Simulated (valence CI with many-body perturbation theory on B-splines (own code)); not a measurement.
Energy levels of Lr71+

Calculated by valence CI with perturbative core correlation (CI+MBPT): four valence electrons over a frozen Dirac-Fock core [Ar] 3d10, a basis of 9 s, 9 p, 8 d, 6 f, 3 g, 1 h functions for each j, with the one-electron correlation potential Σ1, the two-electron term Σ2, the three-electron term Σ3, Breit, model QED; selected CI, second order for the rest, scaled by the run's own slope (own B-spline code, finite nucleus).

No measured spectrum was set against this ion. As an estimate, large intervals hold to a few tenths of a per cent, small ones and those within an open d or f shell to about a per cent.

Levels 1 to 33 of 33, with energies above the lowest level, (4s^2 4p1/2^2) J=0. "Leading %" is the weight of the configuration and term that name the level; weights of strongly mixed levels are sums over their largest components and can fall short, so below about 35 % the name and the second component can differ from the true leading terms, or belong to a minority configuration. In the jj column 3d3/2^4 stands for four electrons in 3d with j = 3/2.

```csv
No.,Configuration,Term,J,E (eV),Leading %,g,Leading jj,Second component
1,4s2 4p2,3P,0,0.0,68,,4s^2 4p1/2^2 (100 %),32 % 4s2 4p2 1S
2,4s2 4p2,3P,1,577.9,100,1.490,4s^2 4p1/2 4p3/2 (100 %),
3,4s2 4p2,1D,2,584.4,66,1.157,4s^2 4p1/2 4p3/2 (100 %),34 % 4s2 4p2 3P
4,4s 4p3,3P°,2,760.3,49,1.504,4s 4p1/2^2 4p3/2 (99 %),24 % 4s 4p3 5S°
5,4s 4p3,3D°,1,782.7,30,1.115,4s 4p1/2^2 4p3/2 (94 %),30 % 4s 4p3 1P°
6,4s2 4p 4d,3F°,2,837.4,75,0.752,4s^2 4p1/2 4d3/2 (100 %),20 % 4s2 4p 4d 1D°
7,4s2 4p 4d,3D°,1,868.9,48,0.842,4s^2 4p1/2 4d3/2 (94 %),30 % 4s2 4p 4d 1P°
8,4s2 4p 4d,3P°,2,966.0,47,1.281,4s^2 4p1/2 4d5/2 (99 %),34 % 4s2 4p 4d 3D°
9,4s2 4p 4d,3F°,3,968.1,48,1.102,4s^2 4p1/2 4d5/2 (100 %),30 % 4s2 4p 4d 1F°
10,4s 4p2 4d,3D,1,1021.8,47,0.467,4s 4p1/2^2 4d3/2 (100 %),35 % 4s 4p2 4d 5F
11,4s 4p2 4d,3D,2,1028.5,30,1.109,4s 4p1/2^2 4d3/2 (99 %),16 % 4s 4p2 4d 5F
12,4s 4p2 4d,3D,3,1146.2,38,1.331,4s 4p1/2^2 4d5/2 (98 %),17 % 4s 4p2 4d 5D
13,4s 4p2 4d,3D,2,1159.1,25,1.040,4s 4p1/2^2 4d5/2 (98 %),24 % 4s 4p2 4d 3F
14,4s2 4p2,3P,2,1167.6,65,1.315,4s^2 4p3/2^2 (98 %),34 % 4s2 4p2 1D
15,4s2 4p2,1S,0,1182.3,67,,4s^2 4p3/2^2 (99 %),32 % 4s2 4p2 3P
16,4s2 4p 4f,3G,3,1241.5,73,0.814,4s^2 4p1/2 4f5/2 (100 %),19 % 4s2 4p 4f 1F
17,4s2 4p 4f,3F,2,1252.4,45,0.878,4s^2 4p1/2 4f5/2 (99 %),32 % 4s2 4p 4f 1D
18,4s2 4p 4f,3D,3,1283.5,53,1.194,4s^2 4p1/2 4f7/2 (98 %),30 % 4s2 4p 4f 3F
19,4s2 4p 4f,3G,4,1284.1,42,1.074,4s^2 4p1/2 4f7/2 (100 %),32 % 4s2 4p 4f 1G
20,4s 4p3,3D°,2,1329.7,49,1.550,4s 4p1/2 4p3/2^2 (98 %),48 % 4s 4p3 5S°
21,4s 4p3,3D°,3,1344.7,98,1.317,4s 4p1/2 4p3/2^2 (98 %),
22,4s 4p3,3P°,0,1353.3,95,,4s 4p1/2 4p3/2^2 (95 %),5 % 4s2 4p 4d 3P°
23,4s 4p3,3P°,1,1366.7,39,1.302,4s 4p1/2 4p3/2^2 (95 %),21 % 4s 4p3 3S°
24,4s 4p3,1D°,2,1367.7,70,1.083,4s 4p1/2 4p3/2^2 (92 %),14 % 4s 4p3 3D°
25,4s 4p3,3S°,1,1370.6,32,1.331,4s 4p1/2 4p3/2^2 (99 %),27 % 4s 4p3 3P°
26,4s 4p2 4f,3F°,2,1427.0,45,0.648,4s 4p1/2^2 4f5/2 (99 %),31 % 4s 4p2 4f 5G°
27,4s 4p2 4f,3F°,3,1429.7,29,1.053,4s 4p1/2^2 4f5/2 (98 %),14 % 4s 4p2 4f 3G°
28,4s2 4p 4d,3D°,2,1442.0,48,1.048,4s^2 4p3/2 4d3/2 (90 %),20 % 4s2 4p 4d 1D°
29,4s2 4p 4d,3F°,3,1443.9,50,1.070,4s^2 4p3/2 4d3/2 (98 %),37 % 4s2 4p 4d 1F°
30,4s2 4p 4d,3P°,0,1445.0,95,,4s^2 4p3/2 4d3/2 (95 %),5 % 4s 4p3 3P°
31,4s2 4p 4d,3P°,1,1445.1,53,1.087,4s^2 4p3/2 4d3/2 (95 %),37 % 4s2 4p 4d 3D°
32,4s 4p2 4f,3F°,4,1465.5,39,1.247,4s 4p1/2^2 4f7/2 (100 %),18 % 4s 4p2 4f 5D°
33,4s 4p2 4f,3F°,3,1471.7,25,1.012,4s 4p1/2^2 4f7/2 (98 %),23 % 4s 4p2 4f 3G°
```

The ionisation energy to 4s2 4p 2P°_1/2 of the next ion comes out as 5925.8 eV (NIST: 5920 ± 60 eV (theoretical)). All 33 levels together are meant to be complete up to 1502.9 eV.

Cost: the calculation behind this took 48 s of wall time on one thread of Arm Neoverse V1. The host was shared with other jobs.
